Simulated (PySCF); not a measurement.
A series of related compounds: SMILES C1C(C)=CC[P@]1(C)=S, C$_{6}$H$_{11}$PS; `CC(C)C1=CC[P@](C)(=S)C1`, C$_{8}$H$_{15}$PS; `CC1=C(F)C[P@](C)(=S)C1`, C$_{6}$H$_{10}$FPS; `CP1(=S)CC=CC1`, C$_{5}$H$_{9}$PS.

[PySCF 2.14.0 with density-fitted response routines: shieldings: GIAO PBE/pcSseg-1; geometry from PBE0-D3(BJ)/def2-SVP; non-relativistic Hamiltonian; single conformer; rapidly exchanging positions averaged; no solvent]

Chemical shifts δ = σref − σ; $^{33}$S (σref 490.84) against CS2; $^{31}$P (σref 295.64) against H3PO4, all at this level.

(1) How does the $^{33}$S shift change along the series?

(2) How does the $^{31}$P shift change along the series?

Answers

(1) 
```tsv
compound	change	δ (ppm)	HOMO–LUMO gap (eV)
CC1=CC[P@](C)(=S)C1	base	-189	4.07
CC(C)C1=CC[P@](C)(=S)C1	CH3 replaced by iPr	-191	4.08
CC1=C(F)C[P@](C)(=S)C1	H replaced by F	-187	4.46
CP1(=S)CC=CC1	CH3 replaced by H	-201	3.96
```

(2) 
| compound | change | δ (ppm) | HOMO–LUMO gap (eV) |
| --- | --- | --- | --- |
| CC1=CC[P@](C)(=S)C1 | base | 41.1 | 4.07 |
| CC(C)C1=CC[P@](C)(=S)C1 | CH3 replaced by iPr | 40.7 | 4.08 |
| CC1=C(F)C[P@](C)(=S)C1 | H replaced by F | 21.0 | 4.46 |
| CP1(=S)CC=CC1 | CH3 replaced by H | 38.8 | 3.96 |

Time and hardware: 4 timed runs behind this (PBE/pcSseg-1 NMR shielding; inputs of 16 to 25 atoms) took 24 to 80 s of wall time each, on one thread of various Arm Neoverse and Intel Xeon processors. The hosts were shared, so the times are rough.
